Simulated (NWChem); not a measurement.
|  | SMILES | formula | geometry optimised at |
|---|---|---|---|
| A | Cl[Se]Cl | SeCl2 | B3LYP/6-31G* (spherical d) |
| B | O=C1CC=CO1 | C4H4O2 | PBE0/def2-SVP |
| C | [Cl][Sn][Cl] | SnCl2, singlet | PBE-D3(BJ)/def2-SVP |
| D | C#CC1OCO1 | C4H4O2 | PBE0/def2-SVP |

Problem. Rank by dipole moment, lowest first, as NWChem gives it at PBE/def2-TZVP; def2 core potentials past Kr. Flexible species stand in one conformer each, which need not be the lowest.

Solution. D (0.19 D), A (1.03 D), C (3.32 D), B (3.64 D)
